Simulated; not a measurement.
C10H6F12FeO6⁺, that is cis-Fe(H2O)2(hfac)2 with one electron fewer. Charge 1, multiplicity 6. Geometry PBE-D4/def2-SVP; atoms count from 1.

```xyz
35

Fe    0.508   -0.625    0.634
O    -0.561   -2.074    1.749
H    -0.475   -2.263    2.703
H    -0.698   -2.924    1.280
O     2.303   -1.084    1.700
H     2.370   -0.490    2.478
H     3.145   -0.988    1.209
O    -0.968    0.473   -0.105
C    -1.713    1.353    0.438
C    -2.827    1.890   -0.495
F    -3.607    0.867   -0.877
F    -2.260    2.439   -1.580
F    -3.581    2.811    0.123
C    -1.588    1.849    1.748
C    -0.560    1.396    2.592
C    -0.440    1.948    4.032
F     0.792    2.449    4.215
F    -0.625    0.928    4.894
F    -1.347    2.900    4.279
O     0.329    0.528    2.298
H    -2.289    2.612    2.107
O     0.127   -2.064   -0.735
C     0.224   -1.947   -2.001
C    -0.477   -3.076   -2.793
F     0.111   -4.247   -2.498
F    -0.405   -2.869   -4.116
F    -1.767   -3.132   -2.426
C     0.917   -0.932   -2.689
C     1.673    0.022   -1.988
C     2.554    1.036   -2.758
F     3.838    0.854   -2.404
F     2.180    2.281   -2.426
F     2.437    0.879   -4.084
O     1.745    0.134   -0.717
H     0.934   -0.935   -3.785
```

Single mean-field runs in def2-TZVP are fitted with def2-universal-jkfit. The name describes the quintet; other states may take another shape.

Estimate the Mulliken populations of the heavy atoms from the PBE0/def2-TZVP orbitals of the program.


```
atom  charge (e)  spin (α − β)  d electrons
 Fe1        0.87          4.33         5.97
  O2       -0.57          0.04            –
  O5       -0.57          0.05            –
  O8       -0.37          0.14            –
  C9        0.36         -0.01            –
 C10        0.45          0.01            –
 F11       -0.13          0.00            –
 F12       -0.13          0.00            –
 F13       -0.13          0.00            –
 C14       -0.42          0.05            –
 C15        0.36         -0.01            –
 C16        0.45          0.01            –
 F17       -0.13          0.00            –
 F18       -0.14          0.00            –
 F19       -0.13          0.00            –
 O20       -0.44          0.10            –
 O22       -0.40          0.11            –
 C23        0.34         -0.01            –
 C24        0.44          0.01            –
 F25       -0.13          0.00            –
 F26       -0.13          0.00            –
 F27       -0.13          0.00            –
 C28       -0.36          0.05            –
 C29        0.34         -0.01            –
 C30        0.45          0.01            –
 F31       -0.13          0.00            –
 F32       -0.13          0.00            –
 F33       -0.13          0.00            –
 O34       -0.40          0.14            –
```
Mulliken values depend strongly on the basis.

Where does the spin sit?

Summed by element: Fe 4.33, O 0.58, H 0.00, C 0.09, F 0.01, of 5 unpaired in all. Largest on single atoms: Fe1 4.33, O34 0.14, O8 0.14.

And the Mayer bond orders between heavy atoms (over 0.3)?

Fe1–O2 0.37 (2.12 Å); Fe1–O5 0.40 (2.14 Å); Fe1–O8 0.62 (1.98 Å); Fe1–O20 0.52 (2.03 Å); Fe1–O22 0.58 (2.02 Å); Fe1–O34 0.64 (1.98 Å); O8–C9 1.36 (1.27 Å); C9–C10 1.00 (1.55 Å); C9–C14 1.33 (1.41 Å); C10–F11 1.16 (1.34 Å); C10–F12 1.16 (1.34 Å); C10–F13 1.16 (1.34 Å); C14–C15 1.36 (1.41 Å); C15–C16 1.00 (1.55 Å); C15–O20 1.37 (1.28 Å); C16–F17 1.16 (1.34 Å); C16–F18 1.14 (1.35 Å); C16–F19 1.17 (1.34 Å); O22–C23 1.39 (1.27 Å); C23–C24 1.01 (1.55 Å); C23–C28 1.34 (1.41 Å); C24–F25 1.16 (1.34 Å); C24–F26 1.17 (1.34 Å); C24–F27 1.16 (1.34 Å); C28–C29 1.35 (1.40 Å); C29–C30 1.00 (1.55 Å); C29–O34 1.34 (1.28 Å); C30–F31 1.15 (1.34 Å); C30–F32 1.16 (1.34 Å); C30–F33 1.17 (1.34 Å).
